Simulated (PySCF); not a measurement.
## Finite-field polarisability of C²⁺ (carbon, charge +2)

[He] 2s2, closed-shell 1S. Computed with PySCF 2.14 in aug-cc-pCVQZ-DK (9s8p6d4f2g, 109 functions), with the spin-free X2C one-electron Hamiltonian (Gaussian nucleus). Frozen: 1s2. Energy changes in a uniform field (μhartree):

```csv
axis,F (au),HF,MP2,CCSD,CCSD(T)
x,0.0067,-100.988,-95.574,-86.025,-86.025
x,0.0134,-403.949,-382.307,-344.142,-344.142
```

Task: Derive α along x at CCSD(T) from the two fields.

Result: With ΔE = −αF²/2 − γF⁴/24, α = −(16 ΔE(F) − ΔE(2F))/(6F²) = 3.833 bohr³.

Task: And the mean polarisability at each level?

Result: HF 4.499, MP2 4.258, CCSD 3.833, CCSD(T) 3.833 bohr³.
